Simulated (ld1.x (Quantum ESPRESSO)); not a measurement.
**neptunium: PAW pseudisation with PBE, scalar-relativistic reference atom.**

neptunium (Np), PAW, made with ld1.x (Quantum ESPRESSO) 7.5 (PBE, scalar-relativistic). Core [Xe] 4f14, reference 5d10 5f4 6s2 6p6 6d1 7s2 7p0. Waves: 6s (bound): rcut 2.70, rcutus 2.85 bohr; 7s (bound): rcut 2.70, rcutus 2.85 bohr; 6p (bound): rcut 2.35, rcutus 3.05 bohr; 7p (bound, empty): rcut 2.35, rcutus 3.05 bohr; 5d (bound): rcut 1.10, rcutus 1.45 bohr; 6d (bound): rcut 1.10, rcutus 1.45 bohr; 5f (bound): rcut 1.60, rcutus 1.90 bohr; 5f channel at 0.1 Ry: rcut 1.60, rcutus 1.90 bohr. Local part: all-electron potential smoothed inside 1.64 bohr (lloc = -1). Core correction: a·sin(br)/r model core, default radius (ld1.x builds one for every PAW set, though the input has nlcc=.false.). Augmentation charge: BESSEL, radius 1.10 bohr.

Poles of the logarithmic derivatives, all-electron (AE) and pseudo (PS). s: poles at -3.6, 1.5 (AE) and -3.6, 1.8 (PS) Ry. p: poles at -1.6, 3.0 (AE) and -1.6, -1.1, 1.1 (PS) Ry. d: poles at 0.5 (AE) and 0.5 (PS) Ry. f: poles at -0.3, 3.1 (AE) and -0.3, 3.1 (PS) Ry. Test radius 3.32 bohr.

* Configuration tests: test run stopped at test 3 of 7 (negative rho), 1 before it not solved; not counted: 5d10 5f4 6s2 6p6 6d1 7s1 7p0 (pseudo-atom not self-consistent, printed error -283 meV)
* Lowest eigenvalue of the overlap operator: -0.32 (p channel); it is negative, so in a basis up to 400 Ry S is not positive definite and the file is unfit for use

The ghost test of this file was not conclusive. Its overlap operator is not positive definite in a basis up to 400 Ry (lowest eigenvalue s -0.01, p -0.32), so the file is unfit for use: the generalised eigenproblem breaks down once the basis is large enough, and its test numbers describe a broken file.

The run behind this needed 10 s of wall time on one thread (processor not recorded).
